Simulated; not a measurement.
Ionisation ladder of argon, from Ar I to Ar XIV. Each ion is in the ground configuration listed by NIST, and IE = E(next ion) - E(this ion). Method: non-relativistic Kohn-Sham, TPSS, spin-polarised, spherical densities, point nucleus; open shells are filled with parallel spins first; meta-GGA in the generalised Kohn-Sham scheme; computed with a radial shooting solver on a logarithmic mesh with Libxc functionals.

species,configuration,E (hartree),"IE, Delta-SCF (eV)",-e(HOMO) (eV),HOMO,<r> HOMO (bohr),"IE, NIST (eV)",kind,error (eV)
Ar I,[Ar],-527.56942,15.927,10.420,3p,1.66,15.760,exp.,+0.167
Ar II,[Ne] 3s2 3p5,-526.98413,27.747,21.655,3p down,1.56,27.630,exp.,+0.117
Ar III,[Ne] 3s2 3p4,-525.96444,40.404,33.981,3p down,1.48,40.74,semi-emp.,-0.331
Ar IV,[Ne] 3s2 3p3,-524.47963,59.429,51.878,3p up,1.39,59.6,semi-emp.,-0.151
Ar V,[Ne] 3s2 3p2,-522.29565,74.986,67.105,3p up,1.33,74.8,semi-emp.,+0.146
Ar VI,[Ne] 3s2 3p1,-519.53997,90.954,82.942,3p up,1.28,91.29,exp.,-0.336
Ar VII,[Ne] 3s2,-516.19749,123.49,115.74,3s,1.19,124.4,semi-emp.,-0.9
Ar VIII,[Ne] 3s1,-511.65913,143.36,135.38,3s up,1.16,143.46,semi-emp.,-0.1
Ar IX,[Ne],-506.39085,423.51,395.67,2p,0.370,422.6,semi-emp.,+0.9
Ar X,[He] 2s2 2p5,-490.82718,480.21,451.64,2p down,0.360,479.8,semi-emp.,+0.5
Ar XI,[He] 2s2 2p4,-473.17972,537.40,508.90,2p down,0.351,540,semi-emp.,-3.0
Ar XII,[He] 2s2 2p3,-453.43050,621.10,588.76,2p up,0.337,619.0,semi-emp.,+2.1
Ar XIII,[He] 2s2 2p2,-430.60559,686.65,653.69,2p up,0.328,685.5,semi-emp.,+1.2
Ar XIV,[He] 2s2 2p1,-405.37165,752.32,719.67,2p up,0.321,755.1,semi-emp.,-2.8

Reference values: NIST Atomic Spectra Database (exp. = measured, semi-emp. = semi-empirical, theory = theoretical value adopted there). Errors are taken from the NIST values before rounding. The ionisation energy per charge of the ion left behind rises most, in proportion, at Ar IX ([Ne]), from 17.920 to 47.057 eV. Against the entries that are not theoretical the mean signed error is 0.0 % and the largest +1.1 %. Open shells are spherical and high-spin; term and fine-structure splittings are not resolved.

Timing: 15 timed runs behind this took 0.06 to 3.2 s of wall time each (median 0.09 s), on one thread (processor not recorded).
